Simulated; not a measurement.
Basis sets compared for In(PMe3)H3 (C3H12InP). The state is a singlet with charge 0. Geometry PBE-D4/def2-SVP. The program on 4 threads of Arm Neoverse V1 on a shared host; times are rough, and most runs start from earlier orbitals.

Cartesian coordinates in Å:
```
C -0.891 1.633 0.119
C 1.721 0.462 0.548
C 0.224 -0.176 -1.846
In -1.124 -2.048 1.254
P 0.023 0.040 -0.027
H -0.377 2.454 -0.421
H -0.985 1.897 1.191
H -1.912 1.504 -0.291
H 1.688 0.701 1.629
H 2.378 -0.419 0.412
H 2.142 1.326 -0.008
H 0.846 -1.072 -2.038
H -0.771 -0.346 -2.302
H 0.699 0.710 -2.315
H -2.581 -2.157 0.280
H -1.234 -1.288 2.832
H 0.153 -3.221 0.984
```

In the def2 sets In takes a core potential; there is no spin–orbit coupling.

Binding counts from free atoms (C triplet, In doublet, P quartet, H doublet) in the same basis, without a counterpoise term.

```json
{"level": "PBE-D4/def2-SVP", "functions": "146", "energy (Eh)": "-652.4768", "HOMO (eV)": "-5.92", "LUMO (eV)": "-0.26", "binding per atom (eV)": "3.42", "wall time": "2 s"}
{"level": "PBE0-D4/def2-SVP", "functions": "146", "energy (Eh)": "-652.5423", "HOMO (eV)": "-7.09", "LUMO (eV)": "0.45", "binding per atom (eV)": "3.40", "wall time": "2.7 s"}
```

(1) Estimate the rows for PBE-D4/def2-TZVP (with forces), PBE0-D4/def2-TZVP.

Answers

(1) 
```
                         level  functions  energy (Eh)  HOMO (eV)  LUMO (eV)  binding per atom (eV)  wall time
PBE-D4/def2-TZVP (with forces)        252    -652.7417      -6.01      -0.50                   3.42      4.2 s
             PBE0-D4/def2-TZVP        252    -652.8003      -7.16       0.20                   3.40        6 s
```
